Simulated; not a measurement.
Reactions of `FB[O][InH2]`.

Isolated molecules relaxed with PBE0-D4/def2-TZVP; ΔE leaves out vibrations. CCSD(T)/CBS adds triple-zeta CCSD(T) − MP2 to the extrapolated MP2 energy (def2 sets, frozen cores). This one scheme is used for every species, atoms too. DFT in def2-TZVPP. Open shells (•) are unrestricted, without spin–orbit coupling. Spin–orbit coupling would lower the free atoms: a little for B, F, O; strongly for In. def2 core potentials past Kr. Bonds to Ga, Ge, In are less sure, by a few kJ/mol each and by 10 to 20 or more in all where they break to atoms, as the def2 sets lack core-valence functions. Scalar relativity is left out up to krypton. Each species was taken in one conformer, which may not be the lowest.

```tsv
reaction	B97M-V (kcal/mol)	CCSD/CBS(def2) (kcal/mol)	HF/CBS(def2) (kcal/mol)
`FB[O][InH2]` + `C=N` → `C=NBF` + `[OH][InH2]`	19.4	21.4	22.8
`FB[O][InH2]` → B• + F• + 3 H• + In• + O•	580.5	568.4	425.6
`FB[O][InH2]` + `CC(C)(C)N` → `CC(C)(C)[NH][InH2]` + `OBF`	10.9	9.8	13.6
`FB[O][InH2]` + `[NH2][GaH][OH]` → `[OH][GaH][NH][InH2]` + `OBF`	7.5	6.8	8.1
`FB[O][InH2]` + CH₃SH → `C[S][InH2]` + `OBF`	-7.3	-6.8	-7.1
`FB[O][InH2]` + `OC(F)(F)F` → `FBOC(F)(F)F` + `[OH][InH2]`	10.5	10.8	10.1
`FB[O][InH2]` + `[NH2][GeH2][OH]` → `[NH2][GeH2][O]BF` + `[OH][InH2]`	1.8	2.3	1.5
`FB[O][InH2]` + HCl → `[Cl][InH2]` + `OBF`	-17.2	-16.3	-21.8
`FB[O][InH2]` + `O[SiH2]O` → `O[SiH2]OBF` + `[OH][InH2]`	6.3	6.7	5.0
`FB[O][InH2]` + `OCF` → `FBOCF` + `[OH][InH2]`	8.1	8.5	7.8
```

Question: Give the CCSD(T)/CBS values in the same order. (Estimate.)

Answer: the program gave: 21.3, 577.6, 9.2, 6.5, -6.8, 11.0, 2.4, -15.4, 7.0, 8.7 kcal/mol.

Largest T1 diagnostic: 0.017, for `[OH][InH2]`.

Wall times of runs on species here (2 to 18 atoms): PBE0-D4/def2-TZVPP single point (21 runs), 0.2 to 6.5 s each on 2 to 4 threads, plus one NVIDIA H100 GPU for one of the runs; PBE0-D4/def2-TZVP vibrational analysis (20 runs), 1.5 s to 5.1 min each on 2 to 4 threads. They ran on various AMD EPYC, Arm Neoverse and Intel Xeon processors (where recorded). Some hosts and some GPUs were shared, so the times are rough. The program was a development build.
